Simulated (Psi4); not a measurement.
Input for Psi4 (protonated ethyl methyl ether, with one C–H bond of the methyl group on oxygen stretched to 1.8 times its length):
```
memory 2 GB

molecule {
1 1
O     0.05586026   -0.68329506    0.10783272
C    -0.01267142    0.78735284    0.04115579
C     1.38355249   -1.24026318   -0.03569941
C    -1.46605047    1.19333821   -0.02607106
H     0.46194579    1.14755225    0.95586541
H     0.54921487    1.13949274   -0.82841198
H     1.24049965   -3.18991131    0.10982397
H     1.83952611   -0.96559385   -0.98766160
H     1.99255470   -0.86591714    0.78630868
H    -1.93476522    0.85317512   -0.94730704
H    -2.01811662    0.80424113    0.82553218
H    -1.53452893    2.27727882   -0.00067742
H    -0.53577495   -1.04303488   -0.58776898
}

set {
  basis sto-3g
  reference uhf
  stability_analysis follow
  scf_type pk
}

energy('scf')
print_variables()
```

Estimate the number of basis functions that HF/STO-3G in Psi4 returns for this input.

29

What is the computed total energy (HF/STO-3G)?

-5195.9565 eV

What is the computed <S^2> (HF/STO-3G)?

0.736 (a broken-symmetry UHF solution, since a pure singlet has 0)
